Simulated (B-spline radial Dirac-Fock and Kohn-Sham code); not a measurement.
**Elastic scattering of 390 eV electrons by the Mt atom**

Level of theory: relativistic (Dirac) partial waves in the static field of the Dirac-Fock atom with Furness-McCarthy exchange, without polarisation or absorption potentials; a radial B-spline solver.

```csv
θ (°),dσ/dΩ (Å²/sr),Sherman function
0,31.1,0.000
0.5,31.0,0.000
1,30.7,0.000
2,29.5,-0.001
4,25.1,-0.002
8,13.5,-0.006
12,5.03,-0.018
16,1.31,-0.057
24,0.448,0.011
32,0.733,0.105
45,0.120,0.386
60,0.166,-0.291
75,0.193,-0.143
90,0.00919,0.979
105,0.0596,0.023
120,0.0195,-0.574
135,0.0991,-0.074
150,0.0142,0.035
165,0.164,0.006
180,0.463,0.000
```

The total elastic cross section is 3.94 Å², the first transport cross section 1.06 Å² and the second, weighted with (3/2) sin²θ, 1.39 Å². The mean deflection is ⟨1 − cos θ⟩ = 0.270, and 8.9 % of the collisions scatter beyond 90°.

On this grid of angles the cross section has minima near 24°, 45°, 90°, 120°, 150°, from interference among the few low partial waves with large phase shifts.

Phase shifts modulo π (rad) for κ = −1 to −5: -1.050, -0.567, 0.062, 0.398, 0.427.

Values without a named source are computed, but for edge energies of neutral atoms, which are taken from tables.
